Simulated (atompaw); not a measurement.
**How hard is this Ce PAW (atompaw) potential?**

```
Element                 : Ce (Z = 58)
Generator               : atompaw 4.2.0.5
Type                    : PAW
Functional              : PBE
Relativity              : scalar-relativistic
Frozen core             : [Kr] 4d10 4f1
Valence charge          : 11
Reference configuration : 5s2 5p6 5d1 6s0 6p0 (charge +2)
Partial waves           : 5s (bound): rc 2.00 bohr; 6s (bound, empty): rc 2.80 bohr; 5p (bound): rc 2.55 bohr; 6p (bound, empty): rc 3.00 bohr; 5d (bound): rc 3.00 bohr; 5d channel at -0.75 Ry: rc 3.00 bohr
Local potential         : bessel scheme, radius 2.70 bohr
Core correction         : smooth core density matched at 1.75 bohr
Augmentation charge     : sinc compensation charge, radius 2.90 bohr; PAW radius 3.00 bohr; waves and projectors: custom rrkj gramschmidtortho
```

The pseudo-atom Hamiltonian at the reference potential is diagonalised in spherical Bessel functions j_l(qr) that vanish at 20 bohr, with q² up to the cutoff. All-electron valence levels (Ry): 5s -3.9228, 6s -1.0115, 5p -2.6412, 6p -0.7408, 5d -1.0918.

Problem. How do the lowest levels (Ry) of each channel move with the cutoff, and are there ghosts?

Solution.

| cutoff (Ry) | s #1 | s #2 | p #1 | p #2 | p #3 | d #1 | d #2 | f #1 | f #2 | Σ f·Δε (mRy) |
| --- | --- | --- | --- | --- | --- | --- | --- | --- | --- | --- |
| 8 | -3.9094 | -0.9923 | -2.6277 | -0.6883 | -0.3158 | -1.0826 | -0.4108 | -0.3325 | -0.1816 | 116.8 |
| 10 | -3.9182 | -1.0059 | -2.6369 | -0.7080 | -0.3231 | -1.0905 | -0.4132 | -0.3326 | -0.1817 | 36.1 |
| 12 | -3.9217 | -1.0106 | -2.6404 | -0.7292 | -0.3315 | -1.0915 | -0.4137 | -0.3326 | -0.1817 | 7.4 |
| 15 | -3.9226 | -1.0112 | -2.6408 | -0.7400 | -0.3362 | -1.0916 | -0.4137 | -0.3326 | -0.1817 | 3.0 |
| 18 | -3.9227 | -1.0113 | -2.6409 | -0.7401 | -0.3362 | -1.0917 | -0.4137 | -0.3326 | -0.1817 | 1.8 |
| 21 | -3.9227 | -1.0114 | -2.6411 | -0.7404 | -0.3363 | -1.0918 | -0.4137 | -0.3326 | -0.1817 | 0.8 |
| 25 | -3.9228 | -1.0115 | -2.6412 | -0.7407 | -0.3365 | -1.0918 | -0.4137 | -0.3326 | -0.1817 | 0.4 |
| 30 | -3.9228 | -1.0115 | -2.6412 | -0.7407 | -0.3365 | -1.0918 | -0.4137 | -0.3326 | -0.1817 | 0.3 |
| 400 | -3.9228 | -1.0115 | -2.6412 | -0.7408 | -0.3365 | -1.0918 | -0.4137 | -0.3326 | -0.1817 | 0.0 |

Result: no extra level below or beside the all-electron valence levels (s, p, d, f tested); 10 mRy is reached at 12 Ry and 1 mRy at 21 Ry.

The atompaw run behind this took 7.6 s on one thread (processor not recorded).
